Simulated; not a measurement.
`[F][GaH][ZnH]` + H₂S → `[F][GaH][SH]` + `[ZnH2]` at 500 K and 1 bar (cleavage of the Ga–Zn bond).

Program: an electronic-structure code. Geometries: PBE0-D4/def2-TZVP. ΔE: electronic, gas phase. CBS: MP2 limit from def2 TZ/QZ plus the TZ coupled-cluster correction, frozen cores. This one scheme is used for every species. For Ga outer-core shells are correlated without core-valence functions, which leaves a few kJ/mol of doubt a bond. Scalar relativity is left out up to krypton. One conformer a species, not always the lowest.

```json
{"species": "`[F][GaH][ZnH]`", "CCSD(T)/CBS energy (Eh)": "-3803.33961", "H − E (kJ/mol)": "72.2", "S (J/(mol·K))": "362.8"}
{"species": "H₂S", "CCSD(T)/CBS energy (Eh)": "-398.97279", "H − E (kJ/mol)": "57.0", "S (J/(mol·K))": "224.0"}
{"species": "`[F][GaH][SH]`", "CCSD(T)/CBS energy (Eh)": "-2422.78377", "H − E (kJ/mol)": "79.2", "S (J/(mol·K))": "343.7"}
{"species": "`[ZnH2]`", "CCSD(T)/CBS energy (Eh)": "-1779.54550", "H − E (kJ/mol)": "48.1", "S (J/(mol·K))": "221.7"}
```

H − E and S are ideal-gas, rigid-rotor, harmonic terms from PBE0-D4/def2-TZVP, for one conformer and one mirror image of each species. 1 Eh = 2625.50 kJ/mol, R = 8.31446 J/(mol·K).

**Question.** By hand: ΔE, ΔH, ΔS and ΔG.

**Answer.** ΔE = (-2422.78377) + (-1779.54550) − (-3803.33961) − (-398.97279) = -0.01687 Eh = -44.3 kJ/mol. Δ(H − E) = 79.2 + 48.1 − 72.2 − 57.0 = -1.9, so ΔH = -46.2 kJ/mol. ΔS = 343.7 + 221.7 − 362.8 − 224.0 = -21.4 J/(mol·K). ΔG = -46.2 − 500 × (-21.4)/1000 = -35.5 kJ/mol.

**Question.** By hand: the equilibrium constant, and the temperature at which ΔG would vanish if ΔH and ΔS stayed fixed.

**Answer.** log₁₀ K = −ΔG/(RT ln 10) = 3.7. ΔG = 0 at ΔH/ΔS = 2159 K.

ΔH outweighs TΔS. A doubt of 5 kJ/mol in ΔE shifts log₁₀ K by 0.5 here. Other conformers and mirror images would add mixing entropy, several J/(mol·K) or more a flexible species. These are equilibria of isolated gas molecules and say nothing of rates. Largest T1 diagnostic: 0.016 (customary marks: 0.02 for closed shells, 0.045 for open ones).

Wall-clock times of runs on species here (3 to 5 atoms): PBE0-D4/def2-TZVP relaxation (4 runs), 0.6 to 23 s each; PBE0-D4/def2-TZVP vibrational analysis (4 runs), 2.9 to 77 s each. They ran on 2 threads of Arm Neoverse V2 (where recorded). Some hosts were shared, so the times are rough. The program was a development build.
